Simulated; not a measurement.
Computed with an electronic-structure code on PBE0-D4/def2-TZVP structures; ΔE is electronic, products minus reactants. CCSD(T)/CBS is the MP2 limit (def2-TZVPP, def2-QZVPP) plus CCSD(T) − MP2 in def2-TZVPP, frozen cores. This one scheme is used for every species. Functionals use def2-TZVPP. def2 core potentials past Kr. For Sb outer-core shells are correlated without core-valence functions, which leaves a few kJ/mol of doubt a bond. One conformer a species, not always the lowest.

Consider the ligand exchange at the Sb–C bond: `[CH3][SbH][CH2]S` + ethanol → `CC[O][SbH][CH3]` + CH₃SH.

CCSD(T)/CBS gives -28.5 kJ/mol.

Q: Another level gave -33.9 kJ/mol. Which?
A. HF/def2-TZVPP
B. PBE0/def2-TZVPP
C. SCS-MP2/def2-TZVPP
D. B2PLYP/def2-TZVPP

A: D. B2PLYP -33.9, PBE0 -24.6, HF/def2-TZVPP -40.6, SCS-MP2/def2-TZVPP -29.5 kJ/mol.

Largest T1 diagnostic among the species: 0.013.

In def2-TZVPP, CCSD(T) changes the Hartree–Fock value by +13.4 kJ/mol (the triples alone add +1.1 kJ/mol) and MP2 changes it by +17.5 kJ/mol.

CCSD(T)/CBS has its own doubt, a few kJ/mol and more with outer-core shells, so smaller differences from it don't rank the levels.

Wall times of runs on species here: PBE0-D4/def2-TZVP vibrational analysis (2 runs), 7.5 to 63 s each. They ran on 2 to 4 threads of Intel Xeon 6975P-C (where recorded). Some shared hosts; development build.
